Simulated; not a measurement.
One start relaxed at several levels (unnamed code in def2-TZVP with def2 ECPs; correlated levels with the program's default frozen cores; the program runs unrestricted): RbI, multiplicity 3.

```xyz
2

Rb    -1.0710    -0.7615    -0.9190
I      1.0710     0.7615     0.9190
```
Charge 0, spin multiplicity 3.

MP2 started from a stationary point reached with r2SCANh/def2-TZVP with def2 ECPs; CCSD(T) started from a stationary point reached with r2SCANh/def2-TZVP with def2 ECPs. Bonds are judged by distance (1.2 times the sum of covalent radii, 1.32 for bridging hydrogen, 1.5 where pieces are held stiffly; atoms across a flat four-ring of two O, N, S or halogen bridges, and doubly bridged s-block atoms, are not joined).

The multiplicity alone is fixed; the levels may sit in different spatial states.

| level | first stationary point | lowering from it (kcal/mol) | final structure | point group | lowest mode (cm⁻¹) | rough cost (core-s, shared machine) |
|---|---|---|---|---|---|---|
| r2SCANh | minimum | 0.0 | separated Rb + I (closest contact Rb···I 5.1 Å) | C∞v | 9 | 300 |
| CAM-B3LYP | shallow minimum of a very loose contact (lowest mode 5 cm⁻¹) | 0.0 | separated Rb + I (closest contact Rb···I 5.7 Å) | C∞v | 5 | 200 |
| MP2 | minimum | 0.0 | separated Rb + I (closest contact Rb···I 5.1 Å) | C∞v | 11 | 100 (from a pre-relaxed start) |
| CCSD(T) | minimum | 0.0 | separated Rb + I (closest contact Rb···I 5.1 Å) | C∞v | 11 | 7000 (from a pre-relaxed start) |

Spin–orbit coupling is left out, which matters for heavy atoms. Which piece holds the spin is not read from the run.
r2SCANh: At this level the state lies 79.6 kcal/mol above the end found at multiplicity 1.
r2SCANh: At the end point <S²> = 2.01.
CAM-B3LYP: At this level the state lies 76.7 kcal/mol above the end found at multiplicity 1.
CAM-B3LYP: At the end point <S²> = 2.00.
CAM-B3LYP: Distances between the pieces and their soft modes are only loosely converged.
MP2: At this level the state lies 79.1 kcal/mol above the end found at multiplicity 1.
MP2, CCSD(T): At the end point <S²> of the reference = 2.01.
CCSD(T): At this level the state lies 75.5 kcal/mol above the end found at multiplicity 1.
CCSD(T): Frozen orbitals beyond the core potentials: 4.
